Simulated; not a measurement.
F3+, 6 electrons, occupied as [He] 2s2 2p1 3d1 (not the ground configuration).

All-electron calculation, scalar-relativistic Kohn-Sham, XLYP, spin-polarised, spherical densities, point nucleus; open shells are filled with parallel spins first. Program: a radial shooting solver on a logarithmic mesh with Libxc functionals.

Energy parts (hartree):
| part | energy |
|---|---|
| total | -93.38088 |
| kinetic | 93.42242 |
| electron-nucleus | -206.44242 |
| Hartree | 27.67893 |
| exchange-correlation | -8.03981 |

Orbitals (lengths in bohr, moments of r in powers of bohr; <r^-3> diverges for s and p1/2; r(max) is where P^2 peaks; r(90%) holds 90 % of the orbital's charge):
| orbital | occ. | eigenvalue (hartree) | r(90%) | r(max) | <r^-3> | <r^4> |
|---|---|---|---|---|---|---|
| 1s up | 1 | -28.14311 | 0.315 | 0.1143 | - | 0.004522 |
| 1s down | 1 | -28.09512 | 0.314 | 0.1142 | - | 0.004483 |
| 2s up | 1 | -3.87310 | 1.30 | 0.6966 | - | 1.221 |
| 2s down | 1 | -3.73738 | 1.32 | 0.7002 | - | 1.280 |
| 2p up | 1 | -3.24096 | 1.27 | 0.5931 | 13.76 | 1.105 |
| 2p down | 0 | -3.09961 | 1.29 | 0.5974 | 13.55 | 1.181 |
| 3d up | 1 | -0.80830 | 3.61 | 1.968 | 0.2718 | 69.45 |

The highest occupied level is 3d up at -21.995 eV. The configuration is held as typed, so some empty levels lie below it. Spin moment in Bohr magnetons: 2.

Timing: the run behind this needed 0.09 s on one thread (processor not recorded).
